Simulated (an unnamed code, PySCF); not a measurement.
Constitutional and geometric isomers with formula H4B4. Isolated molecules, 0 K electronic values unless said otherwise. One relaxed conformer stands for each flexible species; it need not be the lowest. Strings in code marks are SMILES.

Quantity: electronic energy of isomers of H4B4 relative to `BB1BB1` (H–B–B–B torsion 90°), in kcal/mol. Both isomers are computed as closed-shell singlets, which need not be their ground states. The restricted reference of `BB1BB1` and `B=BBB` is unstable towards unrestricted orbitals.

Level 1: frozen-core CCSD(T)/cc-pVTZ // B3LYP-D3(BJ)/def2-TZVP (unnamed code)
Level 2: B3LYP-D3(BJ)/def2-TZVP (PySCF)
Level 3: PBE-D3(BJ)/def2-TZVP // B3LYP-D3(BJ)/def2-TZVP (PySCF)
Level 4: HF/cc-pVTZ // B3LYP-D3(BJ)/def2-TZVP (unnamed code)

```json
[
 {"species": "`B=BBB` (first three B atoms in a straight line)", "level 2": "22.3", "level 3": "27.7", "level 4": "12.2"}
]
```

What does level 1 give for each?


- `B=BBB` (first three B atoms in a straight line): 27.3
